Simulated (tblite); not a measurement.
Calculated harmonic vibrations of the isolated species, GFN2-xTB (tblite), most abundant isotopes, no scaling. Against measured fundamentals such values can be off by several per cent, at times by over 20. Modes of hydrogen on silicon can be 10 to 20 % off. One conformer each. Open shells enter through the occupations alone, without spin polarisation, and single modes of such species can be off by tens of per cent. Thermal functions are those of the rigid rotor and harmonic oscillator, without mixing of conformers.

Question: Order these by their ideal-gas entropy at 298.15 K and 1 bar, highest first (cal/(mol K)).
A. `O=C/C=C(/[O-])Cl`
B. `[CH2]CC[Si@@H]1C[C@H]1C` [radical]
C. `[C@@H]12C(/C=[C]\[H])=C[C@@H]1C(C#N)=C2` [radical]
D. `C[C]1CC[Si@H](C)C1` [radical]
E. `[O+]=C1C[C@@H]2CC[C@@]1(F)C2` [radical]

Answer: B (101.1), D (97.8), C (94.4), E (85.2), A (78.9).

```
                              SMILES  atoms  mass (u)  symmetry number  modes under 300 cm⁻¹  ZPE (kcal/mol)  S translation (cal/(mol K))  S rotation  S vibration  S spin      S    Cp
             [CH2]CC[Si@@H]1C[C@H]1C     20    113.08                1                     8           105.0                         40.1        28.6         31.1     1.4  101.1  39.3
                  C[C]1CC[Si@H](C)C1     20    113.08                1                     6           106.1                         40.1        28.2         28.1     1.4   97.8  37.4
[H]/[C]=C\C1=C[C@@H]2C(C#N)=C[C@H]12     16    128.05                1                     5            70.9                         40.5        29.3         23.3     1.4   94.4  35.5
        [O+]=C1C[C@@H]2CC[C@@]1(F)C2     18    128.06                1                     3            90.0                         40.5        28.3         15.1     1.4   85.2  32.5
                    O=C/C=C(/[O-])Cl      8    104.97                1                     3            27.2                         39.9        27.6         11.4     0.0   78.9  21.9
```

Entropies and Cp are for 298.15 K and 1 bar.

Time and hardware: 5 timed runs behind this (GFN2-xTB harmonic vibrations; inputs of 8 to 20 atoms) took 0.12 to 0.66 s of wall time each (median 0.57 s), on one thread of Arm Neoverse V1 or Arm Neoverse V2. The hosts were shared with other jobs.
